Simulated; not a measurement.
Task: Fm3+, 97 electrons, occupied as [Rn] 5f11 (the NIST ground configuration). All-electron calculation, non-relativistic Kohn-Sham, BLYP, spin-polarised, spherical densities, point nucleus; open shells are filled with parallel spins first (spin-orbit coupling, left out, can overturn this in heavy ions); relativity is left out, which matters for an element this heavy. Program: a radial shooting solver on a logarithmic mesh with Libxc functionals. Some entries of the table are withheld. Estimate them.

| orbital | occ. | eigenvalue (Ry) | <r^2> (bohr^2) | <r> (bohr) |
|---|---|---|---|---|
| 1s down | 1 | -8782.267 | 0.0003050 | 0.01511 |
| 1s up | 1 | -8782.267 | 0.0003050 | 0.01511 |
| 2s up | 1 | -1550.650 | 0.004654 | 0.06305 |
| 2s down | 1 | -1550.646 | 0.004654 | 0.06305 |
| 2p up | 3 | -1504.678 | 0.003409 | 0.05311 |
| 2p down | 3 | -1504.676 | 0.003409 | 0.05311 |
| 3s up | 1 | -402.7759 | 0.02768 | 0.1560 |
| 3s down | 1 | -402.7293 | 0.02768 | 0.1560 |
| 3p up | 3 | -379.8496 | 0.02515 | 0.1476 |
| 3p down | 3 | -379.8067 | 0.02514 | 0.1476 |
| 3d up | 5 | -336.9836 | 0.01887 | 0.1274 |
| 3d down | 5 | -336.9518 | 0.01887 | 0.1274 |
| 4s up | 1 | -107.2337 | 0.1208 | 0.3279 |
| 4s down | 1 | -107.2162 | 0.1208 | 0.3279 |
| 4p up | 3 | -96.32878 | 0.1202 | 0.3259 |
| 4p down | 3 | -96.31004 | 0.1201 | 0.3259 |
| 4d up | 5 | -75.90252 | 0.1167 | 0.3191 |
| 4d down | 5 | -75.88013 | 0.1167 | 0.3191 |
| 4f up | 7 | -47.34152 | 0.1044 | 0.3004 |
| 4f down | 7 | -47.30612 | 0.1044 | 0.3003 |
| 5s up | 1 | -24.99233 | 0.4885 | 0.6616 |
| 5s down | 1 | -24.85054 | 0.4878 | 0.6611 |
| 5p up | 3 | -20.53880 | 0.5252 | 0.6845 |
| 5p down | 3 | -20.39347 | 0.5245 | 0.6840 |
| 5d up | 5 | -12.62008 | (1) | 0.7452 |
| 5d down | 5 | -12.46951 | (2) | 0.7449 |
| 6s up | 1 | -4.88813 | 2.441 | 1.480 |
| 6s down | 1 | -4.81018 | 2.474 | 1.489 |
| 6p up | 3 | -3.62862 | 3.045 | 1.648 |
| 6p down | 3 | -3.56765 | 3.097 | 1.662 |
| 5f up | 7 | -3.22874 | 1.157 | 0.9851 |
| 5f down | 4 | -3.08865 | 1.180 | 0.9932 |

Result: 
(1) 5d up <r^2> (bohr^2): 0.6295
(2) 5d down <r^2> (bohr^2): 0.6292

The run behind this took 0.3 s of wall time on one thread (processor not recorded).
